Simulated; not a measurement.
Mc30+, 85 electrons, occupied as [Xe] 4f14 5d(3/2: 4, 5/2: 5) 5f(5/2: 6, 7/2: 0) 6s2 (not the ground configuration).

Method: Dirac Kohn-Sham, PBE, spin-unpolarised, spherical densities, finite nucleus; Fermi nuclear charge, rms radius 6.1 fm (estimated from 0.836 A^(1/3) + 0.57 fm); computed with a radial shooting solver on a logarithmic mesh with Libxc functionals.

Energy parts (eV):
total: -1376828.01
kinetic: 2034745.43
electron-nucleus: -3804399.65
Hartree: 412062.62
exchange-correlation: -19236.41

Orbitals (lengths in bohr, moments of r in powers of bohr; <r^-3> diverges for s and p1/2):
\begin{tabular}{lrrrrr}
orbital & occ. & eigenvalue (eV) & <r^-3> & <1/r> & <r^4> \\ \hline
1s1/2 & 2 & -206737.0 & - & 199.5 & 5.250e-08 \\
2s1/2 & 2 & -43241.64 & - & 54.06 & 6.153e-06 \\
2p1/2 & 2 & -42300.00 & - & 55.28 & 3.120e-06 \\
2p3/2 & 4 & -29650.84 & 82250 & 29.69 & 0.00001038 \\
3s1/2 & 2 & -12272.83 & - & 18.76 & 0.0002234 \\
3p1/2 & 2 & -11782.57 & - & 18.95 & 0.0001774 \\
3p3/2 & 4 & -8706.960 & 22690 & 12.15 & 0.0004201 \\
3d3/2 & 4 & -7911.324 & 4119 & 12.05 & 0.0002508 \\
3d5/2 & 6 & -7404.717 & 2672 & 11.10 & 0.0003099 \\
4s1/2 & 2 & -4132.767 & - & 7.959 & 0.004144 \\
4p1/2 & 2 & -3886.012 & - & 7.927 & 0.003933 \\
4p3/2 & 4 & -2995.763 & 6800 & 5.625 & 0.008159 \\
4d3/2 & 4 & -2606.629 & 1217 & 5.460 & 0.007594 \\
4d5/2 & 6 & -2466.646 & 759.5 & 5.121 & 0.008990 \\
4f5/2 & 6 & -1959.088 & 209.5 & 4.918 & 0.007050 \\
4f7/2 & 8 & -1917.202 & 188.7 & 4.792 & 0.007616 \\
5s1/2 & 2 & -1669.374 & - & 3.750 & 0.05477 \\
5p1/2 & 2 & -1555.014 & - & 3.671 & 0.05790 \\
5p3/2 & 4 & -1279.085 & 2153 & 2.808 & 0.1098 \\
5d3/2 & 4 & -1107.158 & 365.2 & 2.646 & 0.1287 \\
5d5/2 & 5 & -1065.808 & 227.2 & 2.518 & 0.1481 \\
5f5/2 & 6 & -854.9503 & 55.39 & 2.283 & 0.1918 \\
5f7/2 & 0 & -844.0248 & 49.87 & 2.240 & 0.2030 \\
6s1/2 & 2 & -855.6219 & - & 1.985 & 0.5218 \\
\end{tabular}

The highest occupied level is 5f5/2 at -854.95 eV. The density falls to 0.001 e/bohr^3 at r = 1.53 bohr.

Time and hardware: the run behind this took 0.22 s of wall time on one thread (processor not recorded).
